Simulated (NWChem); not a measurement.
```csv
,SMILES,formula,geometry optimised at
A,O[Si](O)(O)Cl,SiH3O3Cl,PBE0/def2-SVP
B,[F][Sn]([F])([F])[Br],SnBrF3,PBE0/def2-SVP
C,[F][Sn]([Cl])([F])[F],SnClF3,PBE0/def2-SVP
D,[F][SnH]([F])[F],SnHF3,PBE0/def2-SVP
```

Rank by lowest singlet excitation energy, lowest first, as NWChem gives it at B3LYP/def2-SVPD, TDA; def2 core potentials past Kr. Flexible species stand in one conformer each, which need not be the lowest.

B (4.44 eV), C (5.02 eV), D (7.07 eV), A (7.36 eV)
